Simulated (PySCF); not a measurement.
## Electric field gradients of InH2(NMe2) ([H][In]([H])[N](C)C, C$_{2}$H$_{8}$InN)

Geometry:
```tsv
atom	x (Å)	y (Å)	z (Å)
In1	0.965	1.806	-0.111
H2	2.164	1.890	-1.341
H3	0.420	2.961	1.042
N4	0.016	0.008	0.002
C5	-1.016	-0.283	0.957
C6	0.313	-1.100	-0.862
H7	-1.973	-0.560	0.467
H8	-1.217	0.586	1.604
H9	-0.745	-1.132	1.619
H10	1.107	-0.844	-1.582
H11	0.656	-1.992	-0.296
H12	-0.573	-1.423	-1.448
```

Calculated values (PySCF integrals, density fitting): field gradients with picture change, PBE0/pcSseg-1 (x2c-TZVPall-2c with s functions decontracted on In), two-component X2C with spin–orbit coupling (screened-nuclear two-electron part), no solvent, Gaussian nuclear model, PBE0-D3(BJ)/def2-SVP geometry.

Quadrupole moments (barn): 115In 0.77, 14N 0.02044.

Question: Give Vzz, the asymmetry η and eQq/h.

Answer: 
```json
{"nucleus": "115In", "atoms": "In1", "Vzz (au)": "5.402", "η": "0.33", "eQq/h (MHz)": "977.4"}
{"nucleus": "14N", "atoms": "N4", "Vzz (au)": "-0.925", "η": "0.48", "eQq/h (MHz)": "-4.44"}
```

Question: What do the heavy atoms' gradients become without picture change?

Answer: 
```json
{"atoms": "In1", "with picture change": "5.402", "without": "5.933"}
```

Vzz in au. Without picture change the untransformed operator acts on decoupled orbitals, whose amplitude near the nucleus is too large.

Cost: the PySCF run behind this (12 atoms in its input) took 89 s of wall time on one thread of Arm Neoverse V2, with a peak memory of 1.2 GiB. The host was shared, so the time is rough.
